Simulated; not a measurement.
Program: an electronic-structure code. Geometries: PBE0-D4/def2-TZVP. ΔE: electronic, gas phase. CCSD(T)/CBS adds triple-zeta CCSD(T) − MP2 to the extrapolated MP2 energy (def2 sets, frozen cores). This one scheme is used for every species, atoms too. Functionals use def2-TZVPP. HSE06 is defined as in plane-wave codes. Open shells (•) are unrestricted, without spin–orbit coupling. Spin–orbit coupling would lower the free atoms: a little for C. Each species was taken in one conformer, which may not be the lowest.

Consider the atomization: `CCCCCCCCCCCC` → 12 C• + 26 H•.

What is ΔE at CCSD(T)/CBS? (An estimate is asked.)

Computed: +15287.7 kJ/mol.

What do these levels give: r2SCAN-D4, HSE06-D4, ωB97X-V, ωB97M-V, BLYP, r2SCAN? (An estimate is asked.)

Computed: r2SCAN-D4 15319.3, HSE06-D4 15418.3, ωB97X-V 15313.4, ωB97M-V 15330.2, BLYP 14992.5, r2SCAN 15291.0 kJ/mol.

Largest T1 diagnostic among the species: 0.009.

In def2-TZVPP, CCSD(T) changes the Hartree–Fock value by +3355.7 kJ/mol (the triples alone add +172.5 kJ/mol) and MP2 changes it by +3482.2 kJ/mol; breaking electron pairs costs correlation energy, which Hartree–Fock lacks. The D4 term adds +141.4 kJ/mol with B3LYP and +78.8 kJ/mol with PBE0; it sums over pairs of atoms, weighted by their polarisabilities, and B3LYP, whose exchange is more repulsive, gets the larger term. From BLYP to BHLYP (50 % exact exchange), in def2-TZVPP and without D4, ΔE moves by −91.6 kJ/mol: exact exchange takes away binding that semilocal exchange gives to molecules.

B3LYP here is the variant with VWN-RPA as its local correlation; programs differ in this.

For atomizations the MP2-based limit and the directly extrapolated one differ by several kJ/mol either way, and by 10 to 25 for some Ge, Se and Sn compounds, so smaller differences from it don't rank the levels.

Wall-clock times of runs on species here (38 atoms): PBE0-D4/def2-TZVPP single point, 3.1 s; wB97X-V/def2-TZVPP single point, 4.8 s; r2SCAN-D4/def2-TZVPP single point, 6 s; wB97M-V/def2-TZVPP single point, 7 s; PBE0-D4/def2-TZVP relaxation, 35 s; CCSD(T)/def2-TZVPP single point, 6.1 min. They ran on one NVIDIA H100 GPU, with 11 threads of AMD EPYC 7R13. The hosts were shared, and the program was a development build.
